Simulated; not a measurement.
Mo III, 40 electrons, occupied as [Kr] 4d4.

All-electron calculation, scalar-relativistic Kohn-Sham, AM05, spin-polarised, spherical densities, finite nucleus; open shells are filled with parallel spins first (spin-orbit coupling, left out, can overturn this in heavy ions); Fermi nuclear charge, rms radius 4.4091 fm. Program: a radial shooting solver on a logarithmic mesh with Libxc functionals.

Energy parts (eV):
total: -110038.586
kinetic: 113430.780
electron-nucleus: -264582.040
Hartree: 44352.065
exchange-correlation: -3239.391

Orbitals (lengths in bohr, moments of r in powers of bohr; <r^-3> diverges for s and p1/2):
| orbital | occ. | eigenvalue (eV) | <r^-3> |
|---|---|---|---|
| 1s up | 1 | -19814.65 | - |
| 1s down | 1 | -19814.66 | - |
| 2s up | 1 | -2815.080 | - |
| 2s down | 1 | -2814.623 | - |
| 2p up | 3 | -2519.727 | 2547 |
| 2p down | 3 | -2519.381 | 2548 |
| 3s up | 1 | -493.9314 | - |
| 3s down | 1 | -493.6451 | - |
| 3p up | 3 | -397.1971 | 424.3 |
| 3p down | 3 | -396.8770 | 424.2 |
| 3d up | 5 | -239.5724 | 56.39 |
| 3d down | 5 | -239.1090 | 56.39 |
| 4s up | 1 | -83.5034 | - |
| 4s down | 1 | -81.0921 | - |
| 4p up | 3 | -57.6519 | 60.99 |
| 4p down | 3 | -55.0021 | 62.37 |
| 4d up | 4 | -21.8812 | 4.388 |
| 4d down | 0 | -18.9786 | 4.381 |
| 5s up | 0 | -18.2552 | - |
| 5p up | 0 | -12.9259 | 7.805 |

The highest occupied level is 4d up at -21.881 eV. Spin moment in Bohr magnetons: 4. The spin density at the nucleus is -2.933 e/bohr^3 (1s -0.047, 2s -0.747, 3s 0.208, 4s -2.347). The density falls to 0.001 e/bohr^3 at r = 3.57 bohr. For comparison, the ionisation energy in NIST's Atomic Spectra Database is 27.1 eV (semi-empirical). In exact Kohn-Sham theory the highest level is minus the ionisation energy, but local and semilocal functionals leave it too shallow, through self-interaction and a potential that decays too fast; potentials with the right tail come closer.

Time and hardware: the calculation behind this took 0.27 s of wall time on one thread (processor not recorded).
